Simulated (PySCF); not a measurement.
The aim was a calculation of norbornadiene (C$_{7}$H$_{8}$), singlet, at a GFN2-xTB geometry with M06/6-31G (PySCF).

The PySCF input:
```python
from pyscf import gto, scf, dft

mol = gto.M(
    atom='''
C     1.266832   -0.425872    0.626806
C     0.891689    0.826509    0.837193
C    -0.277043    1.108290   -0.095877
C    -1.407923    0.212918    0.389274
C    -1.032779   -1.039463    0.178887
C     0.352711   -0.994081   -0.449054
C     0.181300    0.273644   -1.305654
H     2.032575   -0.994893    1.118605
H     1.273858    1.538010    1.544106
H    -0.524558    2.153569   -0.257036
H    -2.305504    0.582951    0.846919
H    -1.546786   -1.949952    0.421417
H     0.690567   -1.903005   -0.938498
H    -0.581786    0.174733   -2.077529
H     1.112913    0.626918   -1.747436
''',
    basis='6-31g',
    charge=1,
    spin=0,
    verbose=5,
)

mf = dft.RKS(mol)
mf.xc = 'm06'
mf.kernel()
mf.analyze()
```

It wrote (shortened):

```
Traceback (most recent call last):
  File "input.py", line 3, in <module>
  File "site-packages/pyscf/gto/mole.py", line 119, in M
  File "site-packages/pyscf/gto/mole.py", line 2604, in build
  File "site-packages/pyscf/gto/mole.py", line 2392, in nelec
RuntimeError: Electron number 49 and spin 0 are not consistent
Note mol.spin = 2S = Nalpha - Nbeta, not 2S+1
```

Find the mistake and give the fix.

The charge was typed as 1. The program stops before any SCF cycle: `RuntimeError: Electron number 49 and spin 0 are not consistent`. Mend: charge=0.
```diff
     basis='6-31g',
-    charge=1,
+    charge=0,
     spin=0,
```
The mended run converges to -271.19967 Eh.
